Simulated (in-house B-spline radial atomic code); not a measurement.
Og⁷⁺. Computed with a B-spline radial atomic code. Model: all-electron spherical atom, spin shells full or empty, radial basis limit, no spin-orbit coupling, Breit or QED, empty-state partial waves extrapolated as (l+1/2)^-4, RPA, G0W0 and static COHSEX of the highest shell as one setting changes (uncorrelated shells keep exact exchange).

Configuration taken from the isoelectronic series.

In a row where one electron alone is correlated, RPA and GW hold only self-correlation.

Without the two-electron picture change, core correlation of heavy ions comes too large.

Given: element Og; charge 7; filled core Rn; hamiltonian one-electron scalar X2C; mean-field start PBE0; highest l of empty states 9; nuclear rms radius 6.1352 fm; highest mean-field shell 7s up.

Shell: 5f 7 7, 6d 5 5, 7s 1 0 (electrons up and down).

| lowest nl shells left uncorrelated | RPA correlation energy (hartree) | G0W0 level (eV) | G0W0 minus most complete (meV) | COHSEX level (eV) | linearised minus solved G0W0 (meV) |
| --- | --- | --- | --- | --- | --- |
| 0 | -11.123 | -108.08 | 0 | -110.3 | -2.7 |
| 1 | -10.576 | -108.08 | 0.3 | -110.3 | -2.7 |
| 2 | -10.299 | -108.08 | -0.6 | -110.3 | -2.7 |
| 3 | -9.5635 | -108.08 | 1.2 | -110.3 | -2.7 |
| 4 | -9.3471 | -108.08 | -2.4 | -110.31 | -2.7 |
| 5 | -8.6694 | -108.08 | -0.7 | -110.31 | -2.7 |
| 6 | ? | ? | ? | ? | ? |
| 7 | -7.3172 | -108.08 | -2.6 | -110.32 | -2.7 |
| 8 | ? | ? | ? | ? | ? |
| 9 | -5.6439 | -108.06 | 20 | -110.29 | -2.6 |
| 10 | -4.0478 | -107.99 | 93.6 | -110.19 | -2.5 |
| 11 | -3.8971 | -108.01 | 72 | -110.24 | -2.6 |
| 12 | -3.3967 | -108.02 | 62.5 | -110.28 | -2.6 |
| 13 | -2.4997 | -107.98 | 97.5 | -110.2 | -2.5 |
| 14 | -2.3108 | -108.05 | 27.5 | -110.33 | -2.6 |
| 15 | -0.89304 | -107.65 | 430.3 | -109.66 | -2.1 |
| 16 | -0.55124 | -107.68 | 398.8 | -109.73 | -2.3 |
| 17 | -0.0091464 | -106.52 | 1561.4 | -107.06 | 0.7 |

(1) What follows for lowest nl shells left uncorrelated = 6?

(2) What follows for lowest nl shells left uncorrelated = 8?

Answers

(1) RPA correlation energy -7.5112 hartree; G0W0 level -108.07 eV; G0W0 minus most complete 8.9 meV; COHSEX level -110.29 eV; linearised minus solved G0W0 -2.6 meV.

(2) RPA correlation energy -6.7196 hartree; G0W0 level -108.08 eV; G0W0 minus most complete -1.3 meV; COHSEX level -110.33 eV; linearised minus solved G0W0 -2.7 meV.

Cost: 18 timed runs behind this took 1.3 to 13 s of wall time each (median 6.6 s), on one thread of Arm Neoverse V1. The hosts were shared with other jobs.
